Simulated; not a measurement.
Consider the ligand exchange at a Ge–N bond: `[NH2][GeH2][CH2][SiH3]` + PH₃ → `[SiH3][CH2][GeH2][PH2]` + NH₃.

Calculated with an electronic-structure code (gas phase, PBE0-D4/def2-TZVP geometries, no zero-point term in ΔE). CCSD(T)/CBS is the MP2 limit (def2-TZVPP, def2-QZVPP) plus CCSD(T) − MP2 in def2-TZVPP, frozen cores. This one scheme is used for every species. Functionals use def2-TZVPP. B3LYP here is the variant with VWN-RPA as its local correlation; programs differ in this. For Ge outer-core shells are correlated without core-valence functions, which leaves a few kJ/mol of doubt a bond. Scalar relativity is left out up to krypton. One conformer a species, not always the lowest.

`[NH2][GeH2][CH2][SiH3]`:

Z-matrix (Å, degrees):
```
Ge
C 1 1.952
N 1 1.845 2 106.7
H 1 1.550 2 110.3 3 124.1
H 1 1.539 2 111.1 3 -114.7
Si 2 1.873 1 113.0 3 36.8
H 2 1.094 1 108.2 3 158.4
H 2 1.094 1 109.3 3 -85.5
H 3 1.011 1 114.7 2 69.9
H 3 1.010 1 114.3 2 -164.2
H 6 1.491 2 109.9 1 167.8
H 6 1.485 2 111.0 1 -73.0
H 6 1.487 2 110.8 1 48.6
```

PH₃:

Z-matrix (Å, degrees):
```
P
H 1 1.420
H 1 1.420 2 93.1
H 1 1.420 2 93.1 3 93.3
```

`[SiH3][CH2][GeH2][PH2]`:

Z-matrix (Å, degrees):
```
Si
C 1 1.870
H 1 1.488 2 110.1
H 1 1.489 2 111.4 3 120.3
H 1 1.488 2 110.1 3 -119.4
Ge 2 1.961 1 113.7 3 59.7
H 2 1.094 1 109.8 3 -179.2
H 2 1.094 1 109.8 3 -61.4
P 6 2.324 2 113.6 1 179.7
H 6 1.541 2 109.7 1 59.2
H 6 1.541 2 109.7 1 -59.9
H 9 1.421 6 93.5 2 46.9
H 9 1.421 6 93.5 2 -46.4
```

NH₃:

Cartesian coordinates in Å:
```
N 0.229 -0.155 -0.054
H -0.199 -0.413 0.826
H 0.447 0.833 -0.001
H -0.477 -0.265 -0.771
```

CCSD(T)/CBS gives -25.5 kJ/mol.

Q: Another level gave -23.3 kJ/mol. Which?
A. r2SCAN-D4/def2-TZVPP
B. PBE-D4/def2-TZVPP
C. CCSD/def2-TZVPP
D. B3LYP/def2-TZVPP

A: D. B3LYP -23.3, r2SCAN-D4 -28.1, CCSD/def2-TZVPP -19.3, PBE-D4 -33.9 kJ/mol.

Largest T1 diagnostic among the species: 0.013.

In def2-TZVPP, CCSD(T) changes the Hartree–Fock value by −10.5 kJ/mol (the triples alone add −2.0 kJ/mol) and MP2 changes it by −12.0 kJ/mol.

CCSD(T)/CBS has its own doubt, a few kJ/mol and more with outer-core shells, so smaller differences from it don't rank the levels.

Wall times of runs on species here (4 to 13 atoms): PBE-D4/def2-TZVPP single point (4 runs), 0.7 to 3.3 s each on 2 to 4 threads; PBE0-D4/def2-TZVPP single point (4 runs), 0.46 to 5.5 s each on 2 to 4 threads; PBE0-D4/def2-TZVP vibrational analysis (3 runs), 7.5 s to 3 min each on 2 to 4 threads; CCSD(T)/def2-QZVPP single point (2 runs), 10 s each on 2 threads; MP2/def2-QZVPP single point (2 runs), 36 to 45 s each on 4 threads; CCSD(T)/def2-TZVPP single point (4 runs), 1 s to 5.2 min each on 2 to 4 threads. They ran on various AMD EPYC and Arm Neoverse processors (where recorded). Some hosts were shared with other jobs. The program was a development build.
